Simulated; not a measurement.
Consider the formal exchange of groups at the Si–Se bond: `[SeH][SiH2][SeH]` + `N#CCF` → `F[SiH2][SeH]` + `N#CC[SeH]`.

Isolated molecules relaxed with PBE0-D4/def2-TZVP; ΔE leaves out vibrations. CCSD(T)/CBS is the MP2 limit (def2-TZVPP, def2-QZVPP) plus CCSD(T) − MP2 in def2-TZVPP, frozen cores. DFT in def2-TZVPP. For Se outer-core shells are correlated without core-valence functions, which leaves a few kJ/mol of doubt a bond. Scalar relativity is left out up to krypton. One conformer a species, not always the lowest.

| level | ΔE (kcal/mol) |
| --- | --- |
| RPA@PBE/def2-TZVPP | -29.1 |
| HF/def2-SVP | -22.8 |

Q: What does CCSD(T)/CBS give? (An estimate is asked.)

A: the program gave: -29.4 kcal/mol. The listed levels differ from it by 0.3, 6.6 kcal/mol.

Q: What do rigid-rotor, harmonic-oscillator terms from PBE0-D4/def2-TZVP frequencies (298.15 K, 1 bar) make of the CCSD(T)/CBS value? (Estimate.)

A: the program gave: ΔZPE = -0.1 kcal/mol, ΔH = -29.6 kcal/mol, ΔS = 6 J/(mol·K), ΔG = -30.0 kcal/mol.

Largest T1 diagnostic among the species: 0.013.

From BLYP to BHLYP (50 % exact exchange), in def2-TZVPP and without D4, ΔE moves by −0.9 kcal/mol. At CCSD(T), def2-SVP lies +5.9 kcal/mol from the extrapolated value and def2-TZVPP −0.1 kcal/mol.

CCSD(T)/CBS has its own doubt, a few kJ/mol and more with outer-core shells, so smaller differences from it don't rank the levels.

Wall times of runs on species here (6 to 7 atoms): PBE0-D4/def2-TZVPP single point (4 runs), 1.1 to 4.2 s each; MP2/def2-QZVPP single point (4 runs), 8 to 21 s each; PBE0-D4/def2-TZVP relaxation (4 runs), 10 to 25 s each; PBE0-D4/def2-TZVP vibrational analysis (4 runs), 23 to 93 s each. They ran on 2 to 4 threads of Arm Neoverse V2 (where recorded). Some hosts were shared with other jobs. The program was a development build.
